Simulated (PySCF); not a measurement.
# Dipole response of Fr (francium, neutral)

[Rn] 7s1, 2S determinant. All numbers are calculated (PySCF 2.14, the spin-free X2C one-electron Hamiltonian (Gaussian nucleus), in aug-cc-pVTZ-X2C (10s9p7d4f, 100 functions)). Coupled (time-dependent) response in atomic units; α is the mean over directions.

| method | mean α (bohr³) | C₆ (like pair) | S(−4) |
| --- | --- | --- | --- |
| PBE | 362.6 | 6259 | 107700 |

S(−4) is the Cauchy moment in α(ω) = α(0) + S(−4) ω² + …

Reference α: 317.8 ± 2.4 bohr³ (recommended; Schwerdtfeger and Nagle, table of static dipole polarizabilities (2023 update)).

α(iu) at PBE:

```
u (hartree)  α(iu) (bohr³)
          0          362.6
     0.0500          212.2
      0.100          103.1
      0.200          44.00
      0.300          28.27
      0.500          16.76
      0.750          10.62
       1.00          7.365
       1.50          4.171
       2.00          2.714
       3.00          1.436
       5.00         0.6032
```

A single London oscillator, α(iu) = α/(1 + u²/ω²), gives C₆ = (3/4) ω α². Matching the computed C₆ needs ω = 4 × 6259 / (3 × 362.6²) = 0.0635 hartree.

Spin-orbit coupling, which splits the p, d and f shells strongly at this Z, is absent.
